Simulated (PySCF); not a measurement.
In(F)2(Cl)(NH3) (ClF₂H₃InN), SMILES N.[F][In]([F])[Cl] (of its parts, which are bonded in the computed structure), neutral, multiplicity 1.

Geometry: B3LYP-D3(BJ)/def2-SVP. The structure was generated by enumeration; whether it is a known compound was not checked. The def2 effective core potentials stand for the cores of In; spin–orbit coupling is left out.

These are PySCF with IEF-PCM-ωB97X/def2-SVP values and carry that method's errors.

The values are the electrostatic part of the solvation free energy, E(continuum) − E(gas) at the gas-phase geometry, in a cavity of scaled van der Waals radii (PySCF's table); cavitation and dispersion terms are not included. A continuum can't describe solvent molecules that bind to the metal. In vacuum the orbital gap is 11.60 eV. The dipole moment in vacuum is 6.11 D.

Task: Estimate the values in water (ε = 78.36), tetrahydrofuran (ε = 7.43), toluene (ε = 2.37). (An estimate is asked for; the answer gives what the named calculation found.)

Result: 
```json
[
 {"solvent": "water", "ε": "78.36", "ΔG(elec) (kcal/mol)": "-19.7", "dipole (D)": "7.09", "gap (eV)": "11.86"},
 {"solvent": "tetrahydrofuran", "ε": "7.43", "ΔG(elec) (kcal/mol)": "-16.4", "dipole (D)": "6.93", "gap (eV)": "11.84"},
 {"solvent": "toluene", "ε": "2.37", "ΔG(elec) (kcal/mol)": "-9.9", "dipole (D)": "6.60", "gap (eV)": "11.75"}
]
```
